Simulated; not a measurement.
Consider the substitution at a C–S bond: `FCS[SiH2]Cl` + `CCN` → `CCNCF` + `S[SiH2]Cl`.

Computed with an electronic-structure code on PBE0-D4/def2-TZVP structures; ΔE is electronic, products minus reactants. CBS: MP2 limit from def2 TZ/QZ plus the TZ coupled-cluster correction, frozen cores. DFT in def2-TZVPP. One conformer a species, not always the lowest.

| level | ΔE (kJ/mol) |
| --- | --- |
| r2SCAN-D4 | -24.7 |
| PBE0 | -25.1 |
| HF/def2-QZVPP | -32.2 |
| CCSD/CBS(def2) | -25.8 |

Q: What does CCSD(T)/CBS give? (Best estimate.)

A: Computed: -24.2 kJ/mol. The listed levels differ from it by -0.5, -0.9, -8.0, -1.6 kJ/mol.

Largest T1 diagnostic among the species: 0.011.

In def2-TZVPP, CCSD(T) changes the Hartree–Fock value by +4.5 kJ/mol (the triples alone add +1.6 kJ/mol) and MP2 changes it by +6.2 kJ/mol.

CCSD(T)/CBS has its own doubt, a few kJ/mol and more with outer-core shells, so smaller differences from it don't rank the levels.

Wall times of runs on species here (6 to 13 atoms): PBE0-D4/def2-TZVPP single point (4 runs), 1.2 to 3.5 s each; CCSD(T)/def2-TZVPP single point (4 runs), 13 s to 4.2 min each. They ran on 2 to 4 threads of Arm Neoverse V1 (where recorded). Some hosts were shared, and the program was a development build.
